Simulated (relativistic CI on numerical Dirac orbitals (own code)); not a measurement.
One change at a time: Cm72+

Base calculation: Dirac-Coulomb-Breit CI, separate exchange-only KLI orbitals for each configuration, QED by a radiative potential, unscaled Slater integrals.

Configuration list (outside the closed core [Ne]): 3s2 3p6 3d6, 3s2 3p5 3d7, 3s2 3p4 3d8, 3s 3p6 3d7, 3p6 3d8, 3s 3p5 3d8, 3s2 3p6 3d5 4s, 3s2 3p6 3d5 4p, 3s2 3p4 3d7 4s, 3s2 3p6 3d5 4d, 3s2 3p5 3d6 4s, 3s2 3p6 3d5 4f, 3s2 3p6 3d4 4s2, 3s 3p6 3d6 4s, 3s2 3p6 3d5 5s, 3p6 3d7 4s. Levels of other configurations are missing.

The lowest level and the first level of each name with at least 55 % of one term (blank where a level has no safe partner in the second run):

```tsv
Level	Base (eV)	Shift (eV)
3s2 3p6 3d6 3F_4	0.000	0.000
3s2 3p6 3d6 3P_0	41.431	-0.006
3s2 3p6 3d6 3H_6	240.728	+0.028
3s2 3p6 3d6 3G_5	241.616	+0.027
3s2 3p6 3d6 3P_1	278.254	+0.019
3s2 3p6 3d6 3F_3	278.436	+0.020
3s2 3p6 3d6 5D_2	469.742	+0.052
3s2 3p6 3d6 5D_0	473.285	+0.051
3s2 3p6 3d6 3H_5	481.630	+0.053
3s2 3p6 3d6 1I_6	484.810	+0.054
3s2 3p6 3d6 1S_0	574.854	+0.037
3s2 3p5 3d7 5G°_6	691.279	-0.346
3s2 3p5 3d7 3P°_0	707.826	-0.347
3s2 3p5 3d7 3F°_4	730.232	-0.347
```

At this charge energies of transitions that change n are usually good to better than 1 %, and those within a shell (Δn = 0) to a few per cent.

(1) One thing was changed in a second run, which moved the levels as shown. Which?
A. Breit term removed
B. one mean potential for all configurations
C. configuration mixing switched off
D. QED terms removed
E. only the first configuration

Results:

(1) B. One mean potential for all configurations. One potential for all configurations removes the relaxation of the orbitals, which moves whole configurations and changes the integrals a little.

LS names give the leading component of a level, which can be under half, so a name can repeat, a term be missing and a line seem to break the LS rules.

Time and hardware: of two timed runs behind this, the shorter took 2.5 s of wall time and the longer 2.9 s, on one thread (processor not recorded).
